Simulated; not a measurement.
Reactions of C₂H₆B₂FN, SMILES `CB(F)BC=N`.

Calculated with an electronic-structure code (gas phase, PBE0-D4/def2-TZVP geometries, no zero-point term in ΔE). CCSD(T)/CBS adds triple-zeta CCSD(T) − MP2 to the extrapolated MP2 energy (def2 sets, frozen cores). This one scheme is used for every species, atoms too. Open shells (•) are unrestricted, without spin–orbit coupling. Spin–orbit coupling would lower the free atoms: a little for B, C, F. One conformer a species, not always the lowest.

```csv
reaction,CCSD(T)/CBS(def2) (kcal/mol)
`CB(F)BC=N` + `CO[CH2][AlH2]` → `C[B](F)[AlH2]` + `COCBC=N`,-2.2
`CB(F)BC=N` + H₂O → `N=CBO` + `CBF`,-44.0
`CB(F)BC=N` + `BN` → `N=CBN` + `BB(C)F`,0.0
`CB(F)BC=N` + SiH₄ → `N=CB[SiH3]` + `CBF`,-0.6
`CB(F)BC=N` + `COC` → `COCBC=N` + `CBF`,?
`CB(F)BC=N` + NH₃ → `N=CBN` + `CBF`,-40.8
`CB(F)BC=N` + HCl → `CB(F)BCl` + `C=N`,-22.2
`CB(F)BC=N` → 2 B• + 2 C• + F• + 6 H• + N•,1137.4
`CB(F)BC=N` + `COC[SiH2]O` → `CB(F)[SiH2]O` + `COCBC=N`,?
`CB(F)BC=N` → `BC1(F)NB1C`,?
```

Problem. Fill in the missing values. (An estimate is asked.)

Solution. Computed: `CB(F)BC=N` + `COC` → `COCBC=N` + `CBF`: -8.2 kcal/mol; `CB(F)BC=N` + `COC[SiH2]O` → `CB(F)[SiH2]O` + `COCBC=N`: -3.5 kcal/mol; `CB(F)BC=N` → `BC1(F)NB1C`: +17.3 kcal/mol.

Largest T1 diagnostic: 0.015, for `CB(F)BC=N`.

Wall-clock times of runs on species here (2 to 14 atoms): PBE0-D4/def2-TZVP relaxation (20 runs), 0.65 s to 5.4 min each; PBE0-D4/def2-TZVP vibrational analysis (16 runs), 0.8 s to 4 min each. They ran on 2 to 4 threads of various AMD EPYC, Arm Neoverse and Intel Xeon processors (where recorded). Some hosts were shared, so the times are rough. The program was a development build.
